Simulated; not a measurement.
Isomers of CH6BN, B3LYP-D3(BJ)/def2-TZVP minima; one conformer of each, the lowest of an xTB search, which can miss the lowest at this level.

A: CBN

B: BNC

The values were computed with Gaussian orbitals. Each number belongs to the level named beside it.

**Question.** Put the candidates in order of electronic energy, lowest first, for r2SCAN/def2-TZVPP.

**Answer.** A (0.00 kcal/mol), B (18.70 kcal/mol)
